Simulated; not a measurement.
# Molecular dynamics of CH₃AlFO, charge -1

input.yaml

```yaml
crystal:
  periodic: [false, false, false]
  atoms:
    - { symbol: C, position_ang: [-0.265369, 0.845783, -0.242638] }
    - { symbol: Al, position_ang: [0.396768, -0.95165, 0.356777] }
    - { symbol: O, position_ang: [1.661647, -1.356068, 1.400795] }
    - { symbol: F, position_ang: [-0.624582, -2.134981, -0.440601] }
    - { symbol: H, position_ang: [-1.129752, 0.741664, -0.914089] }
    - { symbol: H, position_ang: [-0.564271, 1.462738, 0.617474] }
    - { symbol: H, position_ang: [0.525559, 1.392504, -0.777719] }
total_charge: -1
magnetization:
  spin_polarized: true
basis:
  gaussian: { orbitals: "6-31G" }
hamiltonian:
  xc: r2scan
md:
  timestep: 0.5
  n_steps: 144
  ensemble: nvt_nose_hoover
  temperature: 1000.0
  initial_velocities: maxwell_boltzmann
  seed: 536374
```

Command:

```bash
$ dft run input.yaml --threads 1 --pin off --max-ram 2048MiB --backend cpu --events-out ev --progress --plain --runs-dir out
```

It starts from a relaxed structure.

Output, in part (one step line in 2, the closing report, with atoms numbered from 0; the dipole of an ion depends on the origin):

```
md step     0: t =     0.00 fs  T =  1000.0 K  F+E_penalty+E_count = -12444.52970641 eV  E_kin = 0.646300 eV  conserved = -12443.88340641 eV  (28 SCF iters)
md step     2: t =     1.00 fs  T =   929.2 K  F+E_penalty+E_count = -12444.48303864 eV  E_kin = 0.600532 eV  conserved = -12443.88250768 eV  (31 SCF iters)
md step     4: t =     2.00 fs  T =   774.3 K  F+E_penalty+E_count = -12444.38195979 eV  E_kin = 0.500437 eV  conserved = -12443.88153234 eV  (31 SCF iters)
md step     6: t =     3.00 fs  T =   623.5 K  F+E_penalty+E_count = -12444.28402396 eV  E_kin = 0.402979 eV  conserved = -12443.88108279 eV  (31 SCF iters)
md step     8: t =     4.00 fs  T =   522.1 K  F+E_penalty+E_count = -12444.21845003 eV  E_kin = 0.337417 eV  conserved = -12443.88112040 eV  (31 SCF iters)
md step    10: t =     5.00 fs  T =   469.1 K  F+E_penalty+E_count = -12444.18443096 eV  E_kin = 0.303176 eV  conserved = -12443.88141589 eV  (31 SCF iters)
md step    12: t =     6.00 fs  T =   438.4 K  F+E_penalty+E_count = -12444.16478482 eV  E_kin = 0.283328 eV  conserved = -12443.88171590 eV  (31 SCF iters)
md step    14: t =     7.00 fs  T =   406.9 K  F+E_penalty+E_count = -12444.14417172 eV  E_kin = 0.262962 eV  conserved = -12443.88159145 eV  (31 SCF iters)
md step    16: t =     8.00 fs  T =   391.3 K  F+E_penalty+E_count = -12444.13335873 eV  E_kin = 0.252903 eV  conserved = -12443.88098291 eV  (31 SCF iters)
md step    18: t =     9.00 fs  T =   441.3 K  F+E_penalty+E_count = -12444.16551518 eV  E_kin = 0.285186 eV  conserved = -12443.88104050 eV  (29 SCF iters)
md step    20: t =    10.00 fs  T =   546.4 K  F+E_penalty+E_count = -12444.23433101 eV  E_kin = 0.353138 eV  conserved = -12443.88215939 eV  (31 SCF iters)
md step    22: t =    11.00 fs  T =   612.5 K  F+E_penalty+E_count = -12444.27734019 eV  E_kin = 0.395852 eV  conserved = -12443.88279240 eV  (30 SCF iters)
md step    24: t =    12.00 fs  T =   580.9 K  F+E_penalty+E_count = -12444.25602857 eV  E_kin = 0.375410 eV  conserved = -12443.88230172 eV  (31 SCF iters)
md step    26: t =    13.00 fs  T =   488.5 K  F+E_penalty+E_count = -12444.19512648 eV  E_kin = 0.315694 eV  conserved = -12443.88148267 eV  (31 SCF iters)
md step    28: t =    14.00 fs  T =   408.0 K  F+E_penalty+E_count = -12444.14232163 eV  E_kin = 0.263675 eV  conserved = -12443.88103137 eV  (26 SCF iters)
md step    30: t =    15.00 fs  T =   383.4 K  F+E_penalty+E_count = -12444.12611116 eV  E_kin = 0.247769 eV  conserved = -12443.88105093 eV  (26 SCF iters)
md step    32: t =    16.00 fs  T =   414.1 K  F+E_penalty+E_count = -12444.14603533 eV  E_kin = 0.267661 eV  conserved = -12443.88144369 eV  (31 SCF iters)
md step    34: t =    17.00 fs  T =   464.6 K  F+E_penalty+E_count = -12444.17874701 eV  E_kin = 0.300252 eV  conserved = -12443.88199827 eV  (31 SCF iters)
md step    36: t =    18.00 fs  T =   490.9 K  F+E_penalty+E_count = -12444.19527290 eV  E_kin = 0.317283 eV  conserved = -12443.88200094 eV  (31 SCF iters)
md step    38: t =    19.00 fs  T =   502.8 K  F+E_penalty+E_count = -12444.20151925 eV  E_kin = 0.324983 eV  conserved = -12443.88110542 eV  (30 SCF iters)
md step    40: t =    20.00 fs  T =   572.1 K  F+E_penalty+E_count = -12444.24561711 eV  E_kin = 0.369742 eV  conserved = -12443.88107841 eV  (32 SCF iters)
md step    42: t =    21.00 fs  T =   693.9 K  F+E_penalty+E_count = -12444.32498252 eV  E_kin = 0.448444 eV  conserved = -12443.88253147 eV  (31 SCF iters)
md step    44: t =    22.00 fs  T =   750.6 K  F+E_penalty+E_count = -12444.36129859 eV  E_kin = 0.485102 eV  conserved = -12443.88313189 eV  (31 SCF iters)
md step    46: t =    23.00 fs  T =   686.5 K  F+E_penalty+E_count = -12444.31815151 eV  E_kin = 0.443708 eV  conserved = -12443.88234162 eV  (31 SCF iters)
md step    48: t =    24.00 fs  T =   564.8 K  F+E_penalty+E_count = -12444.23768465 eV  E_kin = 0.365012 eV  conserved = -12443.88142910 eV  (31 SCF iters)
md step    50: t =    25.00 fs  T =   468.2 K  F+E_penalty+E_count = -12444.17418903 eV  E_kin = 0.302569 eV  conserved = -12443.88110955 eV  (31 SCF iters)
md step    52: t =    26.00 fs  T =   430.0 K  F+E_penalty+E_count = -12444.14899779 eV  E_kin = 0.277925 eV  conserved = -12443.88123150 eV  (32 SCF iters)
md step    54: t =    27.00 fs  T =   438.5 K  F+E_penalty+E_count = -12444.15420087 eV  E_kin = 0.283413 eV  conserved = -12443.88162940 eV  (31 SCF iters)
md step    56: t =    28.00 fs  T =   453.6 K  F+E_penalty+E_count = -12444.16377103 eV  E_kin = 0.293175 eV  conserved = -12443.88217836 eV  (31 SCF iters)
md step    58: t =    29.00 fs  T =   428.5 K  F+E_penalty+E_count = -12444.14677444 eV  E_kin = 0.276919 eV  conserved = -12443.88220671 eV  (30 SCF iters)
md step    60: t =    30.00 fs  T =   368.7 K  F+E_penalty+E_count = -12444.10648580 eV  E_kin = 0.238313 eV  conserved = -12443.88124536 eV  (31 SCF iters)
md step    62: t =    31.00 fs  T =   354.8 K  F+E_penalty+E_count = -12444.09644863 eV  E_kin = 0.229336 eV  conserved = -12443.88086106 eV  (26 SCF iters)
md step    64: t =    32.00 fs  T =   414.1 K  F+E_penalty+E_count = -12444.13516180 eV  E_kin = 0.267637 eV  conserved = -12443.88203239 eV  (31 SCF iters)
md step    66: t =    33.00 fs  T =   452.4 K  F+E_penalty+E_count = -12444.15970711 eV  E_kin = 0.292400 eV  conserved = -12443.88271995 eV  (31 SCF iters)
md step    68: t =    34.00 fs  T =   405.0 K  F+E_penalty+E_count = -12444.12752466 eV  E_kin = 0.261736 eV  conserved = -12443.88213209 eV  (32 SCF iters)
md step    70: t =    35.00 fs  T =   312.7 K  F+E_penalty+E_count = -12444.06631364 eV  E_kin = 0.202076 eV  conserved = -12443.88138077 eV  (31 SCF iters)
md step    72: t =    36.00 fs  T =   241.7 K  F+E_penalty+E_count = -12444.01951978 eV  E_kin = 0.156237 eV  conserved = -12443.88106376 eV  (27 SCF iters)
md step    74: t =    37.00 fs  T =   224.4 K  F+E_penalty+E_count = -12444.00775015 eV  E_kin = 0.145011 eV  conserved = -12443.88107693 eV  (27 SCF iters)
md step    76: t =    38.00 fs  T =   258.7 K  F+E_penalty+E_count = -12444.02962052 eV  E_kin = 0.167167 eV  conserved = -12443.88139806 eV  (31 SCF iters)
md step    78: t =    39.00 fs  T =   313.9 K  F+E_penalty+E_count = -12444.06506002 eV  E_kin = 0.202873 eV  conserved = -12443.88188829 eV  (30 SCF iters)
md step    80: t =    40.00 fs  T =   351.3 K  F+E_penalty+E_count = -12444.08823575 eV  E_kin = 0.227027 eV  conserved = -12443.88182684 eV  (31 SCF iters)
md step    82: t =    41.00 fs  T =   382.7 K  F+E_penalty+E_count = -12444.10671918 eV  E_kin = 0.247354 eV  conserved = -12443.88101856 eV  (31 SCF iters)
md step    84: t =    42.00 fs  T =   471.2 K  F+E_penalty+E_count = -12444.16275082 eV  E_kin = 0.304524 eV  conserved = -12443.88111493 eV  (31 SCF iters)
md step    86: t =    43.00 fs  T =   604.3 K  F+E_penalty+E_count = -12444.24842971 eV  E_kin = 0.390587 eV  conserved = -12443.88234573 eV  (31 SCF iters)
md step    88: t =    44.00 fs  T =   681.2 K  F+E_penalty+E_count = -12444.29650885 eV  E_kin = 0.440261 eV  conserved = -12443.88273877 eV  (31 SCF iters)
md step    90: t =    45.00 fs  T =   660.6 K  F+E_penalty+E_count = -12444.28039022 eV  E_kin = 0.426924 eV  conserved = -12443.88206429 eV  (30 SCF iters)
md step    92: t =    46.00 fs  T =   593.6 K  F+E_penalty+E_count = -12444.23449893 eV  E_kin = 0.383674 eV  conserved = -12443.88141463 eV  (31 SCF iters)
md step    94: t =    47.00 fs  T =   539.1 K  F+E_penalty+E_count = -12444.19725282 eV  E_kin = 0.348419 eV  conserved = -12443.88124982 eV  (31 SCF iters)
md step    96: t =    48.00 fs  T =   516.2 K  F+E_penalty+E_count = -12444.18081844 eV  E_kin = 0.333647 eV  conserved = -12443.88132613 eV  (31 SCF iters)
md step    98: t =    49.00 fs  T =   517.7 K  F+E_penalty+E_count = -12444.18025912 eV  E_kin = 0.334614 eV  conserved = -12443.88154509 eV  (29 SCF iters)
md step   100: t =    50.00 fs  T =   521.9 K  F+E_penalty+E_count = -12444.18139176 eV  E_kin = 0.337281 eV  conserved = -12443.88181029 eV  (31 SCF iters)
md step   102: t =    51.00 fs  T =   508.0 K  F+E_penalty+E_count = -12444.17044648 eV  E_kin = 0.328319 eV  conserved = -12443.88164995 eV  (31 SCF iters)
md step   104: t =    52.00 fs  T =   493.2 K  F+E_penalty+E_count = -12444.15853700 eV  E_kin = 0.318746 eV  conserved = -12443.88111435 eV  (31 SCF iters)
md step   106: t =    53.00 fs  T =   518.8 K  F+E_penalty+E_count = -12444.17340925 eV  E_kin = 0.335277 eV  conserved = -12443.88131035 eV  (33 SCF iters)
md step   108: t =    54.00 fs  T =   566.1 K  F+E_penalty+E_count = -12444.20279538 eV  E_kin = 0.365857 eV  conserved = -12443.88216116 eV  (32 SCF iters)
md step   110: t =    55.00 fs  T =   564.3 K  F+E_penalty+E_count = -12444.19964543 eV  E_kin = 0.364734 eV  conserved = -12443.88231907 eV  (31 SCF iters)
md step   112: t =    56.00 fs  T =   494.0 K  F+E_penalty+E_count = -12444.15153949 eV  E_kin = 0.319267 eV  conserved = -12443.88175885 eV  (32 SCF iters)
md step   114: t =    57.00 fs  T =   397.4 K  F+E_penalty+E_count = -12444.08690655 eV  E_kin = 0.256827 eV  conserved = -12443.88134199 eV  (33 SCF iters)
md step   116: t =    58.00 fs  T =   314.0 K  F+E_penalty+E_count = -12444.03138420 eV  E_kin = 0.202954 eV  conserved = -12443.88113536 eV  (33 SCF iters)
md step   118: t =    59.00 fs  T =   266.4 K  F+E_penalty+E_count = -12443.99917991 eV  E_kin = 0.172171 eV  conserved = -12443.88091501 eV  (32 SCF iters)
md step   120: t =    60.00 fs  T =   273.0 K  F+E_penalty+E_count = -12444.00232321 eV  E_kin = 0.176462 eV  conserved = -12443.88090804 eV  (32 SCF iters)
md step   122: t =    61.00 fs  T =   333.6 K  F+E_penalty+E_count = -12444.04045087 eV  E_kin = 0.215596 eV  conserved = -12443.88122393 eV  (32 SCF iters)
md step   124: t =    62.00 fs  T =   423.3 K  F+E_penalty+E_count = -12444.09695555 eV  E_kin = 0.273603 eV  conserved = -12443.88142062 eV  (32 SCF iters)
md step   126: t =    63.00 fs  T =   528.5 K  F+E_penalty+E_count = -12444.16255794 eV  E_kin = 0.341590 eV  conserved = -12443.88121489 eV  (32 SCF iters)
md step   128: t =    64.00 fs  T =   662.4 K  F+E_penalty+E_count = -12444.24643728 eV  E_kin = 0.428097 eV  conserved = -12443.88135722 eV  (31 SCF iters)
md step   130: t =    65.00 fs  T =   807.6 K  F+E_penalty+E_count = -12444.33761572 eV  E_kin = 0.521980 eV  conserved = -12443.88212970 eV  (31 SCF iters)
md step   132: t =    66.00 fs  T =   900.8 K  F+E_penalty+E_count = -12444.39400820 eV  E_kin = 0.582198 eV  conserved = -12443.88239878 eV  (31 SCF iters)
md step   134: t =    67.00 fs  T =   916.7 K  F+E_penalty+E_count = -12444.39948395 eV  E_kin = 0.592489 eV  conserved = -12443.88195859 eV  (31 SCF iters)
md step   136: t =    68.00 fs  T =   887.9 K  F+E_penalty+E_count = -12444.37622598 eV  E_kin = 0.573853 eV  conserved = -12443.88169276 eV  (31 SCF iters)
md step   138: t =    69.00 fs  T =   840.9 K  F+E_penalty+E_count = -12444.34152623 eV  E_kin = 0.543481 eV  conserved = -12443.88155819 eV  (31 SCF iters)
md step   140: t =    70.00 fs  T =   790.9 K  F+E_penalty+E_count = -12444.30492921 eV  E_kin = 0.511143 eV  conserved = -12443.88127918 eV  (31 SCF iters)
md step   142: t =    71.00 fs  T =   759.2 K  F+E_penalty+E_count = -12444.28059645 eV  E_kin = 0.490666 eV  conserved = -12443.88123029 eV  (30 SCF iters)
md step   144: t =    72.00 fs  T =   747.8 K  F+E_penalty+E_count = -12444.26987721 eV  E_kin = 0.483330 eV  conserved = -12443.88158577 eV  (29 SCF iters)
Total energy: -12444.26989562 eV, -457.3184836350 hartree
Atom 0 at    -0.231006     0.889450    -0.203002 Å, force     0.166788    -0.180504    -0.124667 eV/Å
Atom 1 at     0.384133    -0.964901     0.341830 Å, force    -0.716390     0.776282    -0.226382 eV/Å
Atom 2 at     1.636105    -1.328340     1.352846 Å, force     1.130221    -0.410233     0.848412 eV/Å
Atom 3 at    -0.614897    -2.166999    -0.414990 Å, force    -0.293403    -0.092711    -0.256185 eV/Å
Atom 4 at    -1.047721     0.674059    -0.958328 Å, force     1.177950     0.782732     0.044160 eV/Å
Atom 5 at    -0.709559     1.488124     0.598581 Å, force     0.294639    -0.295433    -0.058223 eV/Å
Atom 6 at     0.740436     1.432454    -0.508466 Å, force    -1.759805    -0.580133    -0.227116 eV/Å
Dipole moment:    -0.611838     0.550209    -0.509902 e Å
```

The run went to its last step. The conserved energy stayed within 0.37 meV per atom of its start (net change 0.26 meV per atom), so the integration is sound. The mean temperature of the second half is 46 % below the set value. A run of 0.072 ps of so small a system gives no equilibrium averages. Limits of this set-up: no polarisation functions, an anion without diffuse functions.

The same pairs are bonded in the first frame and the last. Pairs count as bonded within 1.25 times the sum of covalent radii (0.12 Å more for H–H).

Last frame:

```xyz
7
Properties=species:S:1:pos:R:3
C -0.231 0.889 -0.203
Al 0.384 -0.965 0.342
O 1.636 -1.328 1.353
F -0.615 -2.167 -0.415
H -1.048 0.674 -0.958
H -0.710 1.488 0.599
H 0.740 1.433 -0.508
```

Time of the run: 13 min on 1 thread of Arm Neoverse V1 (shared host), peak memory 0.15 GiB.
